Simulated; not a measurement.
Reactions of `[F][Ge]([F])([F])[I]`.

Program: an electronic-structure code. Geometries: PBE0-D4/def2-TZVP. ΔE: electronic, gas phase. CCSD(T)/CBS adds triple-zeta CCSD(T) − MP2 to the extrapolated MP2 energy (def2 sets, frozen cores). This one scheme is used for every species. Elements past krypton have def2 core potentials. For Ge, I outer-core shells are correlated without core-valence functions, which leaves a few kJ/mol of doubt a bond. Scalar relativity is left out up to krypton. One conformer a species, not always the lowest.

(1) Order these by ΔE at CCSD(T)/CBS, lowest first. (Estimate.)
A. `[F][Ge]([F])([F])[I]` + HCl → `[F][Ge]([F])([F])[Cl]` + HI
B. `[F][Ge]([F])([F])[I]` + CH₃OH → `C[O][Ge]([F])([F])[F]` + HI
C. `[F][Ge]([F])([F])[I]` + `C#C` → `C#[C][Ge]([F])([F])[F]` + HI

Largest T1 diagnostic: 0.013, for `C#C`.

Results:

(1) A (+13.1 kJ/mol), B (+32.6 kJ/mol), C (+55.1 kJ/mol).

Wall times of runs on species here: PBE0-D4/def2-TZVP vibrational analysis (7 runs), 1.5 s to 2 min each. They ran on 2 to 4 threads of Arm Neoverse V1 or Arm Neoverse V2 (where recorded). Some shared hosts; development build.
